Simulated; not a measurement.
Kinetic energies: the exact non-interacting value of the Kohn-Sham orbitals and orbital-free approximations, in hartree. Species: Hs2+ [Rn] 5f14 6d5 7s1; Mc [Rn] 5f14 6d10 7s2 7p3. Method: non-relativistic Kohn-Sham, exchange-only LDA, spin-polarised, spherical densities, point nucleus; computed with a radial shooting solver on a logarithmic mesh with Libxc functionals. Every spin shell is full or empty, so the densities are truly spherical. Functionals are evaluated on that one density, not self-consistently.

functional         Hs2+       Mc
exact           37534.6  43563.9
Thomas-Fermi      35967    41776
von Weizsacker    12001    13638
TF + vW           47968    55415
TF + vW/5         38367    44504
LC94              37550    43579
APBEK             37555    43583
revAPBEK          37599    43632
Perdew 92         37303    43295
Thakkar           37215    43182
Pearson           37254    43241
LKT               42871    49611
PG1               41682    48260
DePristo-Kress    37461    43473
Ernzerhof         37367    43367

Cost: of two timed runs behind this, the shorter took 0.34 s of wall time and the longer 0.36 s, on one thread (processor not recorded).
